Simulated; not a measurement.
## Molecular dynamics of C₄H₁₀OSi

The input (input.yaml):

```yaml
crystal:
  periodic: [false, false, false]
  atoms:
    - { symbol: C, position_ang: [-1.265359, -0.969508, -0.973014] }
    - { symbol: C, position_ang: [0.012995, -0.708404, -0.163672] }
    - { symbol: C, position_ang: [0.626983, -1.865635, 0.487788] }
    - { symbol: O, position_ang: [1.859837, -1.449539, 1.032619] }
    - { symbol: C, position_ang: [0.694149, 0.652172, -0.37415] }
    - { symbol: Si, position_ang: [-0.19445, 2.096729, 0.439625] }
    - { symbol: H, position_ang: [-1.685757, -1.945756, -0.704064] }
    - { symbol: H, position_ang: [-1.021328, -0.97892, -2.044495] }
    - { symbol: H, position_ang: [-2.020237, -0.188724, -0.809318] }
    - { symbol: H, position_ang: [-0.387038, -1.232506, 1.055075] }
    - { symbol: H, position_ang: [2.145005, -2.264186, 1.572369] }
    - { symbol: H, position_ang: [1.71478, 0.573167, 0.020952] }
    - { symbol: H, position_ang: [0.770099, 0.835153, -1.454685] }
    - { symbol: H, position_ang: [-1.520785, 2.243752, -0.106393] }
    - { symbol: H, position_ang: [-0.296107, 1.866446, 1.85931] }
    - { symbol: H, position_ang: [0.544513, 3.313059, 0.206451] }
basis:
  gaussian: { orbitals: STO-3G }
hamiltonian:
  xc: r2scanh
  dispersion: d4
md:
  timestep: 0.5
  n_steps: 110
  ensemble: nve
  temperature: 100.0
  initial_velocities: maxwell_boltzmann
  seed: 6446
```

Run as:

```bash
$ dft run input.yaml --threads 1 --pin off --max-ram 2048MiB --backend cpu --events-out ev --progress --plain --runs-dir out
```

It starts at the highest image of a converged band. Of that band: Neighbouring images differ by up to 1.5 eV, so the band resolves the path poorly. A vibrational analysis at the climbing image gives one clearly imaginary mode, 1646i cm⁻¹: a first-order saddle point.

Output, in part (step lines, the closing report, with atoms numbered from 0):

```
md step     0: t =     0.00 fs  T =   100.0 K  F+E_penalty+E_count = -14057.04507974 eV  E_kin = 0.180964 eV  conserved = -14056.86411574 eV  (23 SCF iters)
md step     1: t =     0.50 fs  T =    97.2 K  F+E_penalty+E_count = -14057.03991247 eV  E_kin = 0.175878 eV  conserved = -14056.86403487 eV  (28 SCF iters)
md step     2: t =     1.00 fs  T =    89.4 K  F+E_penalty+E_count = -14057.02562807 eV  E_kin = 0.161830 eV  conserved = -14056.86379814 eV  (29 SCF iters)
md step     3: t =     1.50 fs  T =    78.7 K  F+E_penalty+E_count = -14057.00595912 eV  E_kin = 0.142472 eV  conserved = -14056.86348671 eV  (29 SCF iters)
md step     4: t =     2.00 fs  T =    67.7 K  F+E_penalty+E_count = -14056.98579723 eV  E_kin = 0.122588 eV  conserved = -14056.86320933 eV  (28 SCF iters)
md step     5: t =     2.50 fs  T =    58.8 K  F+E_penalty+E_count = -14056.96949221 eV  E_kin = 0.106432 eV  conserved = -14056.86306013 eV  (22 SCF iters)
md step     6: t =     3.00 fs  T =    53.2 K  F+E_penalty+E_count = -14056.95939638 eV  E_kin = 0.096319 eV  conserved = -14056.86307769 eV  (23 SCF iters)
md step     7: t =     3.50 fs  T =    50.9 K  F+E_penalty+E_count = -14056.95526397 eV  E_kin = 0.092032 eV  conserved = -14056.86323168 eV  (23 SCF iters)
[... lines left out ...]
Total energy: -14057.79405087 eV, -516.6144026545 hartree
Atom 0 at    -1.312393    -0.871729    -0.887648 Å, force    -1.733910    -2.592733    -1.437883 eV/Å
Atom 1 at    -0.076905    -0.711579    -0.168639 Å, force     6.728535     2.200165     0.750704 eV/Å
Atom 2 at     0.727857    -1.790971     0.339403 Å, force    -5.561875     2.641564     3.212917 eV/Å
Atom 3 at     1.785592    -1.388126     1.168411 Å, force     2.736491     0.041080    -0.200635 eV/Å
Atom 4 at     0.739330     0.679079    -0.433224 Å, force    -1.058207    -2.714008    -0.527374 eV/Å
Atom 5 at    -0.165083     2.014764     0.409784 Å, force    -0.230876     1.033341     0.879058 eV/Å
Atom 6 at    -1.567112    -1.950365    -0.782024 Å, force    -0.534336     0.653434    -0.187665 eV/Å
Atom 7 at    -1.059184    -0.721419    -1.940203 Å, force    -0.509687     0.187036    -0.594273 eV/Å
Atom 8 at    -2.177264    -0.255718    -0.636822 Å, force     0.033926     0.355116     0.329982 eV/Å
Atom 9 at     0.051758    -2.140735     1.215945 Å, force    -0.215514    -2.087430    -2.381973 eV/Å
Atom 10 at     1.938277    -2.300127     1.592244 Å, force     0.790673     0.300104     0.371573 eV/Å
Atom 11 at     1.789904     0.604093    -0.127371 Å, force    -0.218815    -0.283078     0.175715 eV/Å
Atom 12 at     0.712722     0.857518    -1.505625 Å, force     0.155094     0.096802    -0.504424 eV/Å
Atom 13 at    -1.459039     2.176604    -0.192106 Å, force    -0.138645     0.074329     0.011646 eV/Å
Atom 14 at    -0.288256     1.660983     1.791517 Å, force    -0.246755    -0.013666     0.274711 eV/Å
Atom 15 at     0.552847     3.262079     0.369784 Å, force     0.003902     0.107944    -0.172082 eV/Å
Dipole moment:    -0.107520    -0.120661     0.011808 e Å
```

The steps, from the saved trajectory:

```tsv
time (fs)	T (K)	potential energy less start (eV)	conserved less start (meV/atom)
0.0	100	0.000	0.00
1.5	79	0.039	0.04
3.0	53	0.086	0.06
4.5	50	0.091	0.03
6.0	41	0.108	0.04
7.5	33	0.123	0.07
9.0	55	0.083	0.05
10.5	93	0.014	0.05
12.0	150	-0.088	0.08
13.5	258	-0.284	0.10
15.0	446	-0.625	0.12
16.5	744	-1.164	0.05
18.0	1093	-1.799	-0.14
19.5	1319	-2.209	-0.26
21.0	1352	-2.269	-0.17
22.5	1329	-2.226	-0.09
24.0	1355	-2.273	-0.12
25.5	1413	-2.378	-0.18
27.0	1420	-2.392	-0.25
28.5	1272	-2.123	-0.21
30.0	966	-1.567	-0.05
31.5	645	-0.985	0.06
33.0	426	-0.589	0.09
34.5	334	-0.422	0.07
36.0	353	-0.457	0.06
37.5	472	-0.672	0.06
39.0	685	-1.058	0.06
40.5	994	-1.618	-0.01
42.0	1310	-2.194	-0.27
43.5	1413	-2.380	-0.28
45.0	1325	-2.219	-0.10
46.5	1261	-2.102	-0.04
48.0	1304	-2.181	-0.14
49.5	1334	-2.238	-0.33
51.0	1131	-1.870	-0.25
52.5	781	-1.231	0.12
54.0	592	-0.891	-0.04
```

The run went to its last step. The conserved energy stayed within 0.37 meV per atom of its start (net change -0.034 meV per atom), so the integration is sound. The system heated up, since it started high on the potential surface and ran downhill. A run of 0.055 ps of so small a system gives no equilibrium averages. The orbitals stay closed-shell, which can raise the energy where a bond breaks towards radicals; this wasn't checked here. Limits of this set-up: minimal basis.

The step under study would form C2–H10 and break C3–H10. These pairs go: C2–H10 1.39 → 1.99 Å, C3–H10 1.32 → 1.16 Å. In the last frame they stand as before the step (other bonds may differ from the relaxed reactants and products). It ends as one piece, C4H10OSi. Pairs count as bonded within 1.25 times the sum of covalent radii (0.12 Å more for H–H).

Last frame:

```xyz
16
Properties=species:S:1:pos:R:3
C -1.312 -0.872 -0.888
C -0.077 -0.712 -0.169
C 0.728 -1.791 0.339
O 1.786 -1.388 1.168
C 0.739 0.679 -0.433
Si -0.165 2.015 0.410
H -1.567 -1.950 -0.782
H -1.059 -0.721 -1.940
H -2.177 -0.256 -0.637
H 0.052 -2.141 1.216
H 1.938 -2.300 1.592
H 1.790 0.604 -0.127
H 0.713 0.858 -1.506
H -1.459 2.177 -0.192
H -0.288 1.661 1.792
H 0.553 3.262 0.370
```

Run time: 7.6 min on 1 thread of Intel(R) Xeon(R) Platinum 8488C (Sapphire Rapids), on a shared host, peak memory 0.17 GiB.
